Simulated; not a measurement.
Problem. Species: Fm LVIII. Configuration: [Ar] 3d10 4p6 4d9 (not the ground configuration). Calculated with a radial shooting solver on a logarithmic mesh with Libxc functionals: scalar-relativistic Kohn-Sham, exchange-only B88, spin-polarised, spherical densities, finite nucleus; open shells are filled with parallel spins first (spin-orbit coupling, left out, can overturn this in heavy ions); Fermi nuclear charge, rms radius 5.89 fm (estimated from 0.836 A^(1/3) + 0.57 fm). Some entries of the table are withheld. Estimate them.

orbital  occ.  eigenvalue (Ry)  <1/r> (bohr^-1)  <r^2> (bohr^2)
1s up       1        -10708.88            143.7       0.0002049
1s down     1        -10708.88            143.7       0.0002049
2s up       1        -2253.493            33.96        0.003024
2s down     1        -2253.375            33.96        0.003024
2p up       3        -1856.455            26.92        0.002841
2p down     3        -1856.349            26.93        0.002840
3s up       1        -747.7824            12.52         0.01909
3s down     1        -747.7188            12.52         0.01909
3p up       3        -638.7775            10.59         0.02105
3p down     3        -638.7076            10.59         0.02105
3d up       5        -557.9319            9.705         0.01754
3d down     5        -557.8276            9.705         0.01754
4s up       0        -339.8051            5.917         0.07701
4s down     0        -339.5249            5.917         0.07702
4p up       3        -300.5940            5.191         0.08772
4p down     3        -300.3210            5.190         0.08775
4d up       5              (1)            4.795         0.08805
4d down     4              (2)            4.794         0.08809
4f up       0        -241.4679            4.513             (3)
4f down     0        -241.2389            4.514             (4)
5p up       0        -174.5695            3.021          0.2588
5p down     0        -174.4547            3.019          0.2590
5d up       0        -159.6372            2.826          0.2729
5d down     0        -159.5285            2.824          0.2732

Solution. 
(1) 4d up eigenvalue (Ry): -268.6043
(2) 4d down eigenvalue (Ry): -268.3295
(3) 4f up <r^2> (bohr^2): 0.07263
(4) 4f down <r^2> (bohr^2): 0.07261

The calculation behind this took 0.15 s (wall time) on one thread (processor not recorded).
